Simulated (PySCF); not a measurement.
Magnetic shielding above rings: a mixed set.

NICS = −σ at a ghost point: NICS(0) at the centroid of the ring atoms, NICS(1) 1 Å to either side along the normal of their mean plane, zz for the tensor component along that normal. Level: GIAO PBE0/pcSseg-1 (PySCF, non-relativistic, gas phase) on the PBE0-D3(BJ)/def2-SVP geometries, one conformer each. Spin–orbit coupling is left out although an atom past zinc is present. Atom numbers follow the mapped SMILES.

Problem. Order these rings by mean NICS(1)zz, lowest (most negative) first (ppm).
A. ring C6–C7–C8–C9–S10 in `[F:1][C:2]([F:3])([F:4])[GeH2:5][c:6]1[cH:7][cH:8][cH:9][s:10]1`
B. ring C2–C4–C5–C10 in `[CH3:1][C@:2]1([F:3])[CH2:4][C@H:5]([C:6]([F:7])([F:8])[F:9])[CH2:10]1`
C. ring C1–C2–C3–C4–C12–C13 in `[cH:1]1[cH:2][cH:3][c:4]([PH:5][c:6]2[cH:7][cH:8][cH:9][cH:10][cH:11]2)[cH:12][cH:13]1`
D. ring N2–C3–C4–C5–C9 in `[SiH3:1][N:2]1[CH2:3][CH2:4][C@@H:5]([B:6]([Cl:7])[Cl:8])[CH2:9]1`
E. ring C3–C4–C5–C6 in `[F:1][CH2:2][C@@H:3]1[CH2:4][CH2:5][C@H:6]1[C:7]([F:8])([F:9])[F:10]`
F. ring C4–C5–C7–C8–C9 in `[F:1][CH:2]([F:3])[C@H:4]1[C@H:5]([F:6])[CH2:7][CH2:8][C@@H:9]1[F:10]`

Solution. A (-28.8), C (-27.4), D (-8.1), F (-1.7), B (1.4), E (2.7).

```json
{"SMILES": "F[C](F)(F)[GeH2][c]1cccs1", "ring": "5-membered ring with S; formal bonds all aromatic", "NICS(0)": "-12.9", "NICS(1)": "-12.1", "NICS(1)zz": "-28.8", "HOMA": "0.86", "rms pucker (Å)": "0.00", "ring atoms with four or more neighbours": "0"}
{"SMILES": "c1ccc(Pc2ccccc2)cc1", "ring": "6-membered carbocycle; formal bonds all aromatic", "NICS(0)": "-7.7", "NICS(1)": "-10.6", "NICS(1)zz": "-27.4", "HOMA": "0.98", "rms pucker (Å)": "0.00", "ring atoms with four or more neighbours": "0"}
{"SMILES": "[SiH3]N1CC[C@@H](B(Cl)Cl)C1", "ring": "5-membered ring with N; formal bonds all single", "NICS(0)": "-7.8", "NICS(1)": "-4.3", "NICS(1)zz": "-8.1", "HOMA": "–", "rms pucker (Å)": "0.17", "ring atoms with four or more neighbours": "4"}
{"SMILES": "FC(F)[C@H]1[C@H](F)CC[C@@H]1F", "ring": "5-membered carbocycle; formal bonds all single", "NICS(0)": "-4.5", "NICS(1)": "-3.6", "NICS(1)zz": "-1.7", "HOMA": "–", "rms pucker (Å)": "0.19", "ring atoms with four or more neighbours": "5"}
{"SMILES": "C[C@]1(F)C[C@H](C(F)(F)F)C1", "ring": "4-membered carbocycle; formal bonds all single", "NICS(0)": "-1.5", "NICS(1)": "-1.1", "NICS(1)zz": "1.4", "HOMA": "–", "rms pucker (Å)": "0.05", "ring atoms with four or more neighbours": "4"}
{"SMILES": "FC[C@@H]1CC[C@H]1C(F)(F)F", "ring": "4-membered carbocycle; formal bonds all single", "NICS(0)": "-4.4", "NICS(1)": "-2.0", "NICS(1)zz": "2.7", "HOMA": "–", "rms pucker (Å)": "0.12", "ring atoms with four or more neighbours": "4"}
```

NICS(0) gives another order. The isotropic NICS(1) gives another order. HOMA uses Krygowski's 1993 parameters; it is left out where a ring has a four-coordinate atom, a triple bond, no multiple bond or a kind of bond without parameters. NICS(1) and NICS(1)zz are means over the two faces.

Time and hardware: 6 timed runs behind this (PBE0/pcSseg-1 NMR shielding; inputs of 15 to 24 atoms) needed 33 s to 2 min of wall time each (median 73 s), on one thread of various Arm Neoverse and Intel Xeon processors. The machines were shared with other jobs, which can slow a run.
